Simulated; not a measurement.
Consider the redistribution: `[SiH3]C[AsH2]` + `CC[BH][AlH][CH3]` → `C[SiH2]C[AsH2]` + `CC[BH][AlH2]`.

Calculated with an electronic-structure code (gas phase, PBE0-D4/def2-TZVP geometries, no zero-point term in ΔE). CBS: MP2 limit from def2 TZ/QZ plus the TZ coupled-cluster correction, frozen cores. DFT in def2-TZVPP. B3LYP here is the variant with VWN-RPA as its local correlation; programs differ in this. For As outer-core shells are correlated without core-valence functions, which leaves a few kJ/mol of doubt a bond. Scalar relativity is left out up to krypton. Each species was taken in one conformer, which may not be the lowest.

Is it downhill or uphill in electronic energy at CCSD(T)/CBS, and by how much? (An estimate is asked.)

The program gave: Downhill: ΔE = -1.0 kcal/mol.

What do these levels give: PBE0-D4, ωB97X-V, B2PLYP, PBE, B3LYP, MP2/def2-TZVPP, SCS-MP2/def2-TZVPP, CCSD/def2-TZVPP, HF/def2-QZVPP, MP2/def2-QZVPP, SCS-MP2/def2-QZVPP, CCSD/CBS(def2)? (An estimate is asked.)

Computed: PBE0-D4 -1.6, ωB97X-V -1.8, B2PLYP -0.7, PBE -0.6, B3LYP -0.5, MP2/def2-TZVPP -0.9, SCS-MP2/def2-TZVPP -1.0, CCSD/def2-TZVPP -1.2, HF/def2-QZVPP -1.9, MP2/def2-QZVPP -0.9, SCS-MP2/def2-QZVPP -1.0, CCSD/CBS(def2) -1.2 kcal/mol.

Largest T1 diagnostic among the species: 0.011.

The D4 term adds −0.9 kcal/mol with B3LYP and −0.5 kcal/mol with PBE0; it sums over pairs of atoms, weighted by their polarisabilities, and B3LYP, whose exchange is more repulsive, gets the larger term. In def2-TZVPP, CCSD(T) changes the Hartree–Fock value by +0.9 kcal/mol (the triples alone add +0.2 kcal/mol) and MP2 changes it by +1.0 kcal/mol.

Wall-clock times of runs on species here (10 to 15 atoms): PBE0-D4/def2-TZVPP single point (4 runs), 3.4 to 5.5 s each; MP2/def2-QZVPP single point (4 runs), 28 to 45 s each; PBE0-D4/def2-TZVP relaxation (4 runs), 27 s to 2.3 min each; CCSD(T)/def2-TZVPP single point (4 runs), 2.6 to 19 min each. They ran on 2 to 4 threads of Arm Neoverse V1 or Arm Neoverse V2. The hosts were shared with other jobs. The program was a development build.
